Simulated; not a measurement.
Values are calculated unless marked as measured or tabulated.
Si IV, configuration [He] 2s2 2p5 3s1 3p1 (not the ground configuration). Code: a radial shooting solver on a logarithmic mesh with Libxc functionals. Model: scalar-relativistic Kohn-Sham, BLYP, spin-polarised, spherical densities, finite nucleus; open shells are filled with parallel spins first; Fermi nuclear charge, rms radius 3.1224 fm.

Local quantities along the radius. ELF = 1/(1 + alpha^2) is the electron localisation function; alpha = (tau - tau_W)/tau_unif compares the Pauli kinetic energy density with that of the uniform gas (summed over spins). tau is taken from the large components.

r (bohr),ELF,alpha
0.004074,1.000,0.008111
0.005263,1.000,0.008400
0.006798,1.000,0.008839
0.008852,1.000,0.009505
0.01143,1.000,0.01045
0.01477,1.000,0.01185
0.01908,1.000,0.01397
0.02465,1.000,0.01731
0.03209,0.999,0.02312
0.04146,0.999,0.03334
0.05355,0.997,0.05353
0.06917,0.990,0.09823
0.08936,0.958,0.2105
0.1164,0.778,0.5345
0.1503,0.372,1.300
0.1942,0.197,2.016
0.2508,0.336,1.407
0.324,0.671,0.7002
0.4218,0.838,0.4392
0.5449,0.855,0.4113
0.7039,0.711,0.6370
0.9093,0.232,1.817
1.175,0.174,2.182
1.517,0.707,0.6439
1.976,0.856,0.4101
2.552,0.715,0.6320
3.297,0.269,1.649
4.258,0.019,7.187
5.501,0.000,56.92

On this mesh the ELF has minima near r = 0.19, 1.0 bohr, which separate the shells, and maxima near 0.48 (0.86), 2.0 (0.86).

Self-consistent cycle (total energy in hartree, residual of the potential): 1: -282.939302, 4e+00; 2: -283.570711, 2e+00; 3: -283.953348, 1e-01; 4: -283.954824, 7e-02; 5: -283.955202, 2e-02; 6: -283.955229, 4e-04; 7: -283.955230, 3e-04; 8: -283.955230, 2e-04; 9: -283.955230, 3e-05; 10: -283.955230, 3e-05; 11: -283.955230, 3e-05; 12: -283.955230, 7e-06; 13: -283.955230, 6e-06; 14: -283.955230, 1e-06; 15: -283.955230, 2e-07; 16: -283.955230, 2e-07; 17: -283.955230, 3e-08; 18: -283.955230, 8e-08; 19: -283.955230, 2e-08; 20: -283.955230, 2e-08; 21: -283.955230, 1e-08; 22: -283.955230, 1e-08; 23: -283.955230, 6e-09; 24: -283.955230, 3e-09.

The run behind this needed 0.22 s of wall time on one thread (processor not recorded).
